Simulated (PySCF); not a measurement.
C2H6O2, SMILES C(CO)O (connectivity only; charge and spin as stated), charge +1, multiplicity 2. Atoms are numbered in the order given.

```xyz
10

O      1.1743    -0.3256     0.4704
C      0.6501     0.6734    -0.3309
C     -0.8253     0.3479    -0.4223
O     -1.1656    -0.7445     0.2866
H      2.1304    -0.2625     0.6120
H      0.7944     1.6885     0.0983
H      1.1086     0.7010    -1.3421
H     -1.5218     1.1852    -0.1311
H     -1.2126     0.2113    -1.4746
H     -0.3175    -1.0899     0.7005
```
Charge +1, spin multiplicity 2.

Geometry optimised at PBE0-D3(BJ)/def2-SVP. The spin state was assumed, not searched. Other conformers were not sampled.

Calculation: PBE0-D3(BJ)/def2-SVP (PySCF).

Harmonic, unscaled wavenumbers; measured fundamentals usually lie a few per cent lower.

Computed normal modes with their intensities:
```
mode  ν (cm⁻¹)  IR (km/mol)  moving atoms (share of kinetic energy)
----  --------  -----------  --------------------------------------
1           21         28.2                  H 68 %, O 18 %, C 14 %
2          292        218.4                          H 82 %, O 16 %
3          304         10.2                          O 71 %, H 24 %
4          633         50.0                          H 80 %, C 20 %
5          698         35.9                  H 78 %, C 12 %, O 10 %
6          711         34.9                  C 42 %, O 34 %, H 24 %
7          894         53.6                  C 49 %, H 32 %, O 18 %
8          987         15.8                          H 61 %, C 38 %
9         1047        251.4                  H 62 %, C 24 %, O 14 %
10        1052         42.8                          H 83 %, C 10 %
11        1118        102.8                          H 86 %, O 10 %
12        1185         23.1                  H 53 %, C 27 %, O 20 %
13        1200          1.1                                  H 92 %
14        1224        252.6                  H 59 %, O 23 %, C 18 %
15        1314         26.7                           H 84 %, O 8 %
16        1351         39.2                  C 43 %, H 41 %, O 16 %
17        1420          5.5                          C 50 %, H 44 %
18        1425         99.7                           H 90 %, C 9 %
19        2794         81.1                                  H 93 %
20        2848        167.7                                  H 94 %
21        2972        188.2                                  H 95 %
22        3023          5.1                           H 91 %, C 9 %
23        3197        261.6                                  H 94 %
24        3831        507.8                                  H 94 %
```
